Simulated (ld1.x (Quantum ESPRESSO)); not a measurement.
## titanium RRKJ: all-electron and pseudo phase curves

- Element: Ti (Z = 22)
- Generator: ld1.x (Quantum ESPRESSO) 7.5
- Type: norm-conserving RRKJ (Kleinman–Bylander form)
- Functional: PBE
- Relativity: scalar-relativistic
- Frozen core: [Ne]
- Valence charge: 12
- Reference configuration: 3s2 3p6 3d2 4s1.75 4p0.25
- Partial waves: 3p (bound): rc 1.30 bohr; 3d (bound): rc 1.95 bohr; 3s (bound): rc 1.65 bohr
- Local potential: the s channel
- Core correction: a·sin(br)/r model core inside 1.10 bohr
- rho0: 0.02

Occupied shells without a wave of their own: 4p, 4s. They enter only through the test configuration that unscreens the potential, and ld1.x also counts them in the model core charge.

The phase is arctan(r·u′/u) with u = r·R(r), unwrapped; energies in Ry, scanned from -7 to 5 Ry. A pole is an energy at which the radial function vanishes at the test radius. The pseudo phase is shifted by a multiple of π to meet the all-electron one at the reference energy, and phase errors are pseudo minus all-electron; the curves can meet again beyond the range given. Levels narrower than the energy grid can be missing from the lists of poles.

Task: For each channel, where are the poles, and over which energies does the pseudopotential scatter like the atom?

Result:

```json
{"channel": "s", "radius (bohr)": "2.15", "reference energy (Ry)": "-4.63", "poles, all-electron": "-4.48", "poles, pseudo": "-4.48, 3.44", "unbroken range about the reference energy with phases within 0.05 rad": "below -1.2", "phase error 1 Ry above the reference energy (rad)": "-0.004"}
{"channel": "p", "radius (bohr)": "2.15", "reference energy (Ry)": "-2.88", "poles, all-electron": "-2.63", "poles, pseudo": "-2.63", "unbroken range about the reference energy with phases within 0.05 rad": "below 0.2", "phase error 1 Ry above the reference energy (rad)": "-0.004"}
{"channel": "d", "radius (bohr)": "2.15", "reference energy (Ry)": "-0.34", "poles, all-electron": "0.28", "poles, pseudo": "0.28", "unbroken range about the reference energy with phases within 0.05 rad": "below 2.3", "phase error 1 Ry above the reference energy (rad)": "+0.003"}
```

The potential misses its own reference levels by up to 0.7 eV. ld1.x takes every shell without a wave as core, so the model core holds the 4p, 4s electrons as well and exchange and correlation see them twice. This cancels in the reference configuration, but the file is broken for other ones, and its errors say nothing about a proper core correction.

Phases in the s channel:

```tsv
E (Ry)	all-electron	pseudo
-7.00	1.362	1.361
-6.48	1.345	1.344
-5.96	1.321	1.319
-5.44	1.271	1.268
-4.92	0.982	0.977
-4.40	-1.625	-1.626
-3.88	-1.747	-1.750
-3.36	-1.794	-1.799
-2.84	-1.832	-1.840
-2.32	-1.873	-1.886
-1.80	-1.923	-1.946
-1.28	-1.992	-2.036
-0.76	-2.097	-2.192
-0.24	-2.279	-2.520
0.28	-2.641	-3.238
0.80	-3.302	-3.986
1.32	-3.927	-4.335
1.84	-4.254	-4.501
2.36	-4.422	-4.596
2.88	-4.521	-4.660
3.40	-4.586	-4.709
3.92	-4.633	-4.750
4.44	-4.670	-4.789
4.96	-4.700	-4.829
```

The run behind this took 2 s of wall time on one thread (processor not recorded).
